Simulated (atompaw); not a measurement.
# Pt (Z = 78): PAW (atompaw) pseudisation with LDA (PW92), scalar-relativistic reference atom.

The input file (atompaw 4.2.0.5):

```
Pt 78
LDA-PW scalarrelativistic loggrid 2001 logderivrange -6 5 276
6 6 5 4 0 0
6 0 0.5
6 1 0
5 2 9.5
0 0 0
c
c
c
c
c
v
c
c
c
v
v
c
c
v
c
2
2.45 1.90 1.90 1.30
y
0.1
n
n
y
3.6
n
custom rrkj vanderbiltortho besselshape
bessel
2.45
2.45
1.55
2.45
2.45
2.45
PWSCFOUT
UPFDX 0.0125d0 UPFXMIN -7.d0 UPFZMESH 78.d0
END
```

Command:

```bash
atompaw < Pt.input > Pt.log
```

Resulting log (summary file):

```
Completed calculations for Pt (AE)

 Exchange-correlation type: LDA, Perdew-Wang correlation

 Radial integration grid is logarithmic
 r0 =   8.7953405E-05 h =   6.8603656E-03   n =      2001 rmax =   8.0000000E+01

 Scalar relativistic calculation

 AEatom converged in  40 iterations
   nz     =  78.00
   delta  =       3.345446689196E-15

 All Electron Orbital energies:
  n  l      occupancy      energy
  1  0      2.0000000E+00 -5.7604136E+03
  2  0      2.0000000E+00 -1.0119657E+03
  3  0      2.0000000E+00 -2.3760587E+02
  4  0      2.0000000E+00 -5.0936444E+01
  5  0      2.0000000E+00 -7.4211309E+00
  6  0      5.0000000E-01 -4.0984202E-01
  2  1      6.0000000E+00 -8.7726206E+02
  3  1      6.0000000E+00 -1.9838849E+02
  4  1      6.0000000E+00 -3.8072443E+01
  5  1      6.0000000E+00 -4.0511951E+00
  6  1      0.0000000E+00 -5.8406287E-02
  3  2      1.0000000E+01 -1.5581197E+02
  4  2      1.0000000E+01 -2.2454303E+01
  5  2      9.5000000E+00 -4.0551587E-01
  4  3      1.4000000E+01 -5.0885836E+00

 Total energy
   Total                    :   -36806.48234712328122

 ---
 Completed calculations for Pt (SC)

 Exchange-correlation type: LDA, Perdew-Wang correlation

 Radial integration grid is logarithmic
 r0 =   8.7953405E-05 h =   6.8603656E-03   n =      2001 rmax =   8.0000000E+01

 Scalar relativistic calculation

 SCatom converged in   3 iterations
   nz     =  78.00
   delta  =       8.522590034725E-17

 Valence Electron Orbital energies:
  n  l      occupancy      energy
   6  0      5.0000000E-01 -4.0984202E-01
   5  1      6.0000000E+00 -4.0511951E+00
   6  1      0.0000000E+00 -5.8406288E-02
   5  2      9.5000000E+00 -4.0551587E-01

 Total energy
   Total                    :   -36806.48234709094686
   Valence                  :     -837.22499784212550

 PAW parameters:
       lmax =            2
         rc =    2.4520543003421298
        irc =         1493
   rc_shape =    1.9023353687724733
    rc_vloc =    1.9023353687724733
    rc_core =    1.3043971428522863
   Vloc: truncated form - Vps(r)=A.sin(qr)/r for r<rc
   Projector type: RRKJ pseudization + Vanderbilt ortho.
   Bessel compensation charge shape zeroed at   1.9023E+00

 Number of basis functions     6
 No.   n  nodes  l      Energy         Cp coeff         Occ
  1    6    5    0   -0.4098420E+00  0.4779986E+03  0.5000000E+00
  2  999    6    0    0.1000000E+00  0.1141838E+03  0.0000000E+00
  3    5    3    1   -0.4051195E+01 -0.2272748E+00  0.6000000E+01
  4    6    4    1   -0.5840629E-01  0.1563873E+02  0.0000000E+00
  5    5    2    2   -0.4055159E+00 -0.7832194E+01  0.9500000E+01
  6  999    3    2    0.3600000E+01  0.7508083E+01  0.0000000E+00

 Eigenvalues of overlap operator (in the basis of projectors):
    1        3.02183953E-01
    2        4.78539534E-01
    3        1.14810075E+00
    4        6.41936184E+01
    5        1.53784627E+02
    6        9.51826753E+02

 Orbital leakage outside PAW augmentation regions
   orb  is_core?  %out_of_sphere
   1 0    T           0.00
   2 0    T           0.00
   3 0    T           0.00
   4 0    T           0.00
   5 0    T           0.05
   6 0    F          63.47
   2 1    T           0.00
   3 1    T           0.00
   4 1    T           0.00
   5 1    F           0.47
   6 1    F          92.16
   3 2    T          -0.00
   4 2    T           0.00
   5 2    F          15.90
   4 3    T           0.00

 Summary of PAW energies
   Total valence energy     :   -837.22356655711576
   Smooth energy            :     89.27730629446535
   One center               :   -926.50087285158111
   Smooth kinetic           :     53.03911220067231
   Vloc energy              :     31.64830145828082
   Smooth exch-corr         :    -22.82835997976079
   One-center xc            :   -665.15514369768778
```

The run took about 11 s on one core of a shared server CPU.
